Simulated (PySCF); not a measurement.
# Dipole moment and polarisability of Cu(SMe2)(NH2)

Cu(SMe2)(NH2), C₂H₈CuNS (singlet state).
Structure used (PBE0-D3(BJ)/def2-SVP), in Å, numbered top down from 1:
```
atom  x, y, z in Å
Cu1   -0.8084    0.1524   -1.3142
S2    -0.6858    0.0330    0.8766
C3     0.4742    1.3328    1.3624
C4     0.3146   -1.4382    1.1984
H5     1.4112    1.2553    0.7943
H6     0.6724    1.2744    2.4423
H7    -0.0089    2.2913    1.1318
H8     1.2582   -1.4010    0.6376
H9     0.5084   -1.5308    2.2768
H10   -0.2740   -2.3004    0.8585
N11   -0.9057    0.3857   -3.1184
H12   -0.1588   -0.1037   -3.6154
H13   -1.7668   -0.0027   -3.5084
```

Level: wB97X-D/def2-SVPD (PySCF), static field, nuclei fixed, core orbitals frozen in the response. The polarisability tensor in these axes (au):

```
x   69.93  0.09  7.65
y    0.09 81.20 -3.42
z    7.65 -3.42 93.57
```

Problem. What are the eigenvalues, a third of the trace, and Δα (Δα² = ½Σ(αi − αj)² over the three pairs)?

Solution. Principal values 67.59, 80.59 and 96.52 au; mean 81.57 au = 12.09 Å³ = 13.45 × 10⁻⁴⁰ C²·m²/J; Δα = 25.10 au (31 % of the mean).

Problem. What is the dipole moment, and where does it point?

Solution. (2.26, -1.46, 5.83) D, 6.42 D in size, pointing from the negative to the positive side. Measured along this direction, the outermost atoms are H13 at the negative end and H9 at the positive end.

Problem. Rayleigh depolarisation ratio (linearly polarised light, static tensor)?

Solution. ρ = 3Δα²/(45ᾱ² + 4Δα²) = 1889.9/(299406 + 2519.9) = 0.00626.

Problem. Give the eigenvalues of the traceless quadrupole moment Θ = ½Σq(3rr − r²1), origin at the centre of nuclear charge.

Solution. -11.25, 3.25, 8.00 D·Å. The values depend on the origin, since the dipole doesn't vanish. The electronic extent ⟨r²⟩ about the same centre is 981 bohr², a root-mean-square distance of 1.95 Å for the 72 electrons.

Problem. What would n − 1 = 2πNα be for an ideal gas of these molecules at 273.15 K and 1 atm, electronic part alone?

Solution. N = p/kT = 2.6868 × 10¹⁹ cm⁻³, so n − 1 = 2π × N × 12.09 × 10⁻²⁴ cm³ = 2041 × 10⁻⁶ at long wavelengths.

Geometry: PBE0-D3(BJ)/def2-SVP; no solvent, vibrations or thermal averaging.

The TDDFT wB97X-D/def2-SVPD run behind this (13 atoms in its input) needed 39 s of wall time on one thread of Arm Neoverse V2, with a peak memory of 0.89 GiB. The host was shared with other jobs.
